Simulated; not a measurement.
Stepwise reaction of `NB(Br)Br` with methanol, as a gas-phase model of exchange steps in deposition or etching. ΔE in kJ/mol.

Program: an electronic-structure code. Geometries: PBE0-D4/def2-TZVP. ΔE: electronic, gas phase. CBS: MP2 limit from def2 TZ/QZ plus the TZ coupled-cluster correction, frozen cores. This one scheme is used for every species. Functionals use def2-TZVPP. B3LYP here is the variant with VWN-RPA as its local correlation; programs differ in this. For Br outer-core shells are correlated without core-valence functions, which leaves a few kJ/mol of doubt a bond. Scalar relativity is left out up to krypton. One conformer a species, not always the lowest.

```json
{"step": "1", "reaction": "`NB(Br)Br` + CH₃OH → `COB(N)Br` + HBr", "PBE-D4": "-43.8", "B3LYP-D4": "-53.8", "ωB97M-V": "-52.4", "CCSD(T)/CBS": "-47.1"}
{"step": "2", "reaction": "`COB(N)Br` + CH₃OH → `COB(N)OC` + HBr", "PBE-D4": "-25.9", "B3LYP-D4": "-35.2", "ωB97M-V": "-33.5", "CCSD(T)/CBS": "-30.2"}
```

Task: By hand: ΔE of the 2 steps together at CCSD(T)/CBS.

Result: (-47.1) + (-30.2) = -77.3 kJ/mol, or -38.6 kJ/mol a step.

In ΔE each step is higher than the one before. All are downhill at CCSD(T)/CBS. PBE-D4 differs from CCSD(T)/CBS by 3.3 to 4.3 kJ/mol a step. Isolated molecules leave out the surface, adducts and barriers. Largest T1 diagnostic: 0.011.

Wall times of runs on species here (2 to 14 atoms): PBE-D4/def2-TZVPP single point (5 runs), 0.55 to 4.1 s each; PBE0-D4/def2-TZVP vibrational analysis (4 runs), 3.5 s to 2.2 min each. They ran on 2 to 8 threads of various AMD EPYC, Arm Neoverse and Intel Xeon processors (where recorded). Some hosts were shared, so the times are rough. The program was a development build.
